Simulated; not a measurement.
Results of a calculation; reference values are marked as such.
All-electron atom: Bk I in [Hg] 5f9 6p5.75 7s2 6d0.25 (fractional occupations, a model configuration).

Level of theory: Dirac Kohn-Sham, PBEsol, spin-unpolarised, spherical densities, point nucleus; open shells fill j = l - 1/2 first (a radial shooting solver on a logarithmic mesh with Libxc functionals).

Energy parts (eV):
part                       energy
total                  -876788.33
kinetic                1111855.67
electron-nucleus      -2298932.57
Hartree                 324478.85
exchange-correlation    -14190.28

Orbitals (lengths in bohr, moments of r in powers of bohr; <r^-3> diverges for s and p1/2):
| orbital | occ. | eigenvalue (eV) | <r^-3> | <r> |
|---|---|---|---|---|
| 1s1/2 | 2 | -131968.6 | - | 0.01257 |
| 2s1/2 | 2 | -25152.39 | - | 0.05194 |
| 2p1/2 | 2 | -24284.33 | - | 0.04176 |
| 2p3/2 | 4 | -19284.32 | 42890 | 0.05271 |
| 3s1/2 | 2 | -6454.059 | - | 0.1356 |
| 3p1/2 | 2 | -6061.373 | - | 0.1271 |
| 3p3/2 | 4 | -4893.177 | 10890 | 0.1467 |
| 3d3/2 | 4 | -4288.369 | 1949 | 0.1261 |
| 3d5/2 | 6 | -4059.111 | 1451 | 0.1318 |
| 4s1/2 | 2 | -1693.273 | - | 0.2934 |
| 4p1/2 | 2 | -1514.053 | - | 0.2909 |
| 4p3/2 | 4 | -1201.299 | 2958 | 0.3289 |
| 4d3/2 | 4 | -921.3578 | 502.9 | 0.3235 |
| 4d5/2 | 6 | -865.0343 | 363.7 | 0.3345 |
| 4f5/2 | 6 | -496.1742 | 92.79 | 0.3190 |
| 4f7/2 | 8 | -480.8498 | 86.20 | 0.3243 |
| 5s1/2 | 2 | -383.8952 | - | 0.6013 |
| 5p1/2 | 2 | -311.6439 | - | 0.6218 |
| 5p3/2 | 4 | -232.8468 | 741.1 | 0.7025 |
| 5d3/2 | 4 | -128.0352 | 106.6 | 0.7746 |
| 5d5/2 | 6 | -116.3394 | 75.67 | 0.8026 |
| 5f5/2 | 6 | -4.7046 | 9.333 | 1.226 |
| 5f7/2 | 3 | -3.2550 | 8.292 | 1.282 |
| 6s1/2 | 2 | -54.7051 | - | 1.331 |
| 6p1/2 | 2 | -33.6261 | - | 1.490 |
| 6p3/2 | 3.75 | -21.4586 | 105.9 | 1.766 |
| 6d3/2 | 0.25 | -1.4512 | 4.469 | 3.404 |
| 6d5/2 | 0 | -1.0065 | 2.649 | 3.806 |
| 7s1/2 | 2 | -4.1569 | - | 3.912 |
| 7p1/2 | 0 | -1.3991 | - | 5.353 |
| 7p3/2 | 0 | -0.7994 | 5.159 | 6.550 |

The highest occupied level is 6d3/2 at -1.451 eV. The density falls to 0.001 e/bohr^3 at r = 5.14 bohr.

Run time: the run behind this needed 0.26 s (wall time) on one thread (processor not recorded).
